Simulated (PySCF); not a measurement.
NMR parameters of [Cu(C2H2)2]+

[Cu(C2H2)2]+, [C4H4Cu]+, point group D2d.

Cartesian coordinates in Å; atom numbers follow the order of the lines, from 1:
```xyz
9

Cu    0.0153   -0.0100   -0.0030
C    -0.1528    0.5253    1.9980
C     0.1977   -0.6513    1.9698
H    -0.4568    1.5453    2.2068
H     0.5025   -1.6803    2.1276
C     0.5945    0.2270   -1.9870
C    -0.5802   -0.1313   -1.9914
H     1.6175    0.5392   -2.1675
H    -1.6050   -0.4334   -2.1790
```

Total charge +1.

GIAO calculations in PySCF on the PBE0-D3(BJ)/def2-SVP structure: isolated species, non-relativistic, equivalent atoms averaged; basis pcSseg-1 (pcSseg-2 on Cu).

(1) Give the isotropic shieldings (ppm) with B3LYP, PBE, PBE0.

(2) And the chemical shifts, against references computed in the same way?

(3) Which part of the shielding of Cu1 depends on the functional?

(4) What couplings does PBE/pcJ-1 (pcSseg-1 on Cu) give?

Answers

(1) 
| atoms | environment | B3LYP | PBE | PBE0 |
| --- | --- | --- | --- | --- |
| Cu1 | Cu bonded to 4 C | 996 | 774 | 1017 |
| C2/C3/C6/C7 | carbon bonded to C, Cu, H | 89.7 | 87.0 | 94.0 |
| H4/H5/H8/H9 | hydrogen on a carbon bonded to C, Cu | 26.62 | 26.14 | 26.50 |
| HOMO–LUMO gap (eV) | – | 7.12 | 4.93 | 7.61 |

(2) 
```csv
atoms,"nucleus, reference",B3LYP,PBE,PBE0
C2/C3/C6/C7,"¹³C, TMS",89.5,93.0,90.4
H4/H5/H8/H9,"¹H, TMS",4.76,5.06,4.77
```

(3) Diamagnetic: B3LYP 2412, PBE 2409, PBE0 2412 ppm; paramagnetic: B3LYP -1416, PBE -1636, PBE0 -1395 ppm. The diamagnetic part, set mainly by inner electrons, hardly moves; the paramagnetic part goes with low-lying magnetically allowed excitations and carries the spread.

(4) ¹J(C2,H4) = 268.2, ¹J(C2,C3) = 150.3, ²J(C2,H5) = 48.5, ³J(H4,H5) = 9.6 Hz (averaged over equivalent pairs; isotopes ¹³C, ¹H).

Wall-clock times with 9 atoms in the input: B3LYP/pcSseg-1 Cu:pcSseg-2 NMR shielding, 15 s; PBE0/pcSseg-1 Cu:pcSseg-2 NMR shielding, 23 s; PBE/pcSseg-1 Cu:pcSseg-2 NMR shielding, 25 s; PBE/pcJ-1 Cu:pcSseg-1 indirect spin-spin coupling, 35 s. They ran on one thread of Arm Neoverse V1. Each time covers all that its run computed. The hosts were shared with other jobs.
